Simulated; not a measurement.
Basis-set series for `C[Se][Ge]([Cl])([Cl])[Se]C`. The species carries charge 0 and has multiplicity 1. The structure was optimised at the PBE0-D4/def2-TZVP level. It is one conformer, not always the lowest.

| functional | basis | functions | energy (Eh) | HOMO (eV) | LUMO (eV) |
| --- | --- | --- | --- | --- | --- |
| PBE0-D4 | def2-SVP | 190 | -7878.08221 | -6.88 | -1.54 |
| PBE0-D4 | def2-TZVPP | 374 | -7879.34071 | -6.96 | -1.73 |
| ωB97M-V | def2-SVP | 190 | -7878.82086 | -9.01 | 0.48 |
| ωB97M-V | def2-TZVPP | 374 | -7880.07771 | -9.12 | 0.16 |

Problem. Give the rows for def2-QZVPP. (Best estimate.)

Solution. The program gave:
| functional | basis | functions | energy (Eh) | HOMO (eV) | LUMO (eV) |
| --- | --- | --- | --- | --- | --- |
| PBE0-D4 | def2-QZVPP | 701 | -7879.51738 | -6.98 | -1.78 |
| ωB97M-V | def2-QZVPP | 701 | -7880.24882 | -9.14 | 0.07 |

Positive LUMOs are unbound and depend on the basis. Scalar relativity is left out up to krypton.

Wall times of runs on this molecule (13 atoms): PBE0-D4/def2-QZVPP single point, 4.3 s; PBE0-D4/def2-TZVP vibrational analysis, 3.4 min. They ran on one NVIDIA H100 GPU, with 4 threads of AMD EPYC 7R13. The hosts and some GPUs were shared with other jobs. The program was a development build.
